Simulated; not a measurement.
`C=C[SiH](Cl)[SiH]Cl` radical. Total charge 0; spin multiplicity 2.

Z-matrix (Å, degrees):
```
Si
C 1 1.851
Si 1 2.341 2 111.7
Cl 1 2.062 2 109.9 3 -117.7
H 1 1.484 2 111.2 3 122.2
C 2 1.330 1 124.4 3 112.0
H 2 1.089 1 116.5 3 -66.1
Cl 3 2.068 1 108.3 2 56.7
H 3 1.491 1 113.4 2 -62.2
H 6 1.086 2 121.8 1 -178.7
H 6 1.086 2 121.7 1 1.6
```

Question: What are the harmonic wavenumbers in cm⁻¹ at PBE0-D4/def2-TZVP (finite differences of forces, unscaled)? (Estimate.)

Answer: the program gave: 32, 59, 78, 144, 157, 172, 366, 418, 454, 530, 547, 560, 673, 698, 769, 808, 1006, 1011, 1032, 1284, 1437, 1663, 2188, 2227, 3135, 3146, 3226.

Question: Is this a minimum?

Answer: Yes, all 27 modes are real.

Question: Give the ideal-gas thermochemistry at 298.15 K and 1 bar (rigid rotor, harmonic oscillator; point group C1, symmetry number 1).

Answer: Zero-point energy 166.4 kJ/mol; H(298) − E = 193.0 kJ/mol; entropy 418.9 J/(mol·K), of which translation 171.8, rotation 125.4, vibration 115.9, electronic 5.8; G(298) − E = 68.1 kJ/mol. Modes under 100 cm⁻¹ are hindered rotations or soft bends, so the harmonic entropy is rough.

Question: Rotational constants (cm⁻¹)?

Answer: 0.07726, 0.02693, 0.02152.

Wall-clock times of runs on this molecule (11 atoms): PBE0-D4/def2-TZVP relaxation, 18 s; PBE0-D4/def2-TZVP vibrational analysis, 83 s. They ran on one NVIDIA H100 GPU, with 3 threads (processor not recorded). Some GPUs were shared with other jobs. The program was a development build.
